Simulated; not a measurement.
The gradient vanishes at this geometry of [ammonia borane]+.

```xyz
8

B     -0.6985     0.0535    -0.2113
N      0.8316    -0.1317     0.0051
H     -1.1715    -0.1638    -1.2737
H     -1.2180     0.9506     0.5393
H     -1.3943    -0.1513     0.8432
H      1.3663     0.4675    -0.6454
H      1.1151    -1.1012    -0.2132
H      1.1696     0.0763     0.9561
```
Charge +1, spin multiplicity 2.

Minimum or saddle, according to PBE-D3(BJ)/def2-TZVP, unrestricted as run?

Minimum. Harmonic wavenumbers (cm⁻¹): 163, 584, 646, 757, 861, 938, 993, 1034, 1210, 1429, 1594, 1606 (the lowest ones). The finite-difference Hessian keeps the D3 coordination weights fixed. At this point <S²> = 0.75.
